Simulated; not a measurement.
A geometry optimisation was started from the structure below. AlGaBr2, start arrangement: twisted.

```xyz
4

Al    -0.5664    -0.5687    -1.2158
Ga    -0.5664    -0.5687     1.2141
Br     1.6990    -0.5687    -2.0352
Br    -0.5664     1.7061     2.0370
```
Charge 0, spin multiplicity 1.

Level of theory: B3LYP (VWN5)-D3(BJ)/def2-TZVP, restricted as run.

After 19 energy evaluations the energy has fallen by 21.7 kcal/mol and the atoms rearrange to a network that is planar, 4 bonds (1 Al with 2 neighbours, 2 Br with 2 neighbours, 1 Ga with 2 neighbours), SMILES [Al]1<-[Br][Ga]<-[Br]1. Against the start: No longer counted as bonds: Al1–Ga2 (2.43 → 3.86 Å). Newly counted as bonds: Al1–Br4 (3.97 → 2.65 Å), Ga2–Br3 (3.96 → 2.72 Å). The end point (C2v): minimum.

Final geometry:
```xyz
4

Al    -0.6371     0.7123    -1.6480
Ga     0.6488    -0.7327     1.6883
Br     1.1161    -1.1540    -0.9563
Br    -1.1279     1.1744     0.9161
```

Bonds are judged by distance (1.2 times the sum of covalent radii, 1.32 for bridging hydrogen, 1.5 where pieces are held stiffly; atoms across a flat four-ring of two O, N, S or halogen bridges, and doubly bridged s-block atoms, are not joined).
